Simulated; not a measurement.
# Abstraction of Br: C3H7Br + C3H4F → C3H7 + C3H4BrF

Species: C3H7Br (2-bromopropane) `CC(C)Br`, singlet; C3H4F `[H]/[C]=C/CF`, doublet; C3H7 (methylethyl) `C[CH]C`, doublet; C3H4BrF `FC/C=C\Br`, singlet. A radical takes Br: the energy is the difference in strength between two C–Br bonds in different surroundings.

Shapes, held fixed at every level: PBE0-D4/def2-TZVP. Flexible molecules stand in one conformer, not always the lowest. Programs: an electronic-structure code. Electronic energies: no zero-point or thermal term.

Task: Estimate ΔE of this reaction.

Result: B2PLYP/def2-TZVPP gives ΔE = -42.6 kJ/mol; the levels span -48.7 to -23.1. The median of the levels is -42.6. No measured value is set beside it here. Spin contamination: C3H4F (⟨S²⟩ up to 0.93). Open shells run unrestricted. Relativity is left out for Br. Outer-core shells of Br are correlated, in sets that cover them unevenly.

```
              level                    kind  ΔE (kJ/mol)
      HF/def2-TZVPP            Hartree–Fock        -23.1
  PBE-D4/def2-TZVPP                     GGA        -48.7
B3LYP-D4/def2-TZVPP           global hybrid        -45.2
 PBE0-D4/def2-TZVPP           global hybrid        -46.7
 wB97M-V/def2-TZVPP  range-separated hybrid        -41.0
 wB97X-V/def2-TZVPP  range-separated hybrid        -41.7
  B2PLYP/def2-TZVPP           double hybrid        -42.6
```

Timing: 30 timed runs behind this (inputs of 8 to 11 atoms) took 2.3 s to 6.4 min of wall time each (median 6.8 s), on 2 to 4 threads of various AMD EPYC and Arm Neoverse processors (where recorded), plus one NVIDIA H100 GPU for one of the runs. Some hosts and some GPUs were shared with other jobs. The program was a development build.
